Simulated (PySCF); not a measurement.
HAl, singlet, geometry from GFN2-xTB (such geometries of metal compounds can be far from the true shape).

Here is a job for PySCF.
```python
from pyscf import gto, scf, dft

mol = gto.Mole()
mol.atom = '''
    Al   -0.000000   -0.000000   -0.115220
    H     0.000000    0.000000    1.497855
'''
mol.basis = 'def2-tzvp'
mol.charge = 0
mol.spin = 0
mol.verbose = 4
mol.build()

mf = dft.RKS(mol)
mf.xc = 'camb3lyp'
mf.grids.atom_grid = (99, 590)
mf.grids.prune = None
mf.kernel()
```

**Question.** What does this run give for the HOMO-LUMO gap, dipole moment, number of basis functions, Mulliken (on the basis functions themselves) charges in atom order?

**Answer.** 
```json
{
 "HOMO-LUMO gap": "6.21 eV",
 "dipole_moment": "0.01 D",
 "number_of_basis_functions": "43",
 "Mulliken (on the basis functions themselves) charges in atom order": "Al1 0.15, H2 -0.15"
}
```
